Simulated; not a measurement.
Question: Charge is removed step by step from the 6p3/2 level of neutral fermium, starting from [Hg] 5f12 6p(1/2: 2, 3/2: 4) 7s2. All-electron calculation, Dirac Kohn-Sham, BLYP, spin-unpolarised, spherical densities, point nucleus; open shells fill j = l - 1/2 first. Program: a radial shooting solver on a logarithmic mesh with Libxc functionals. At the starting occupation the eigenvalue is -21.479 eV. Estimate the energy to remove one whole electron from this level, the eigenvalue at the end, and how far E(n) bends from a straight line.

Answer: Delta-SCF 26.471 eV; final eigenvalue -31.708 eV; the deviation from the straight line is -1.281 eV at 0.5 electron removed, the largest on the grid computed. Slater's transition state (half an electron removed) gives 26.410 eV. Integrating minus the eigenvalue over the occupation (Janak's theorem) gives 26.471 eV. The mean slope of the eigenvalue, de/dn, is 10.2 eV per electron.

Time and hardware: 9 timed runs behind this took 0.3 to 0.32 s of wall time each (median 0.31 s), on one thread (processor not recorded).
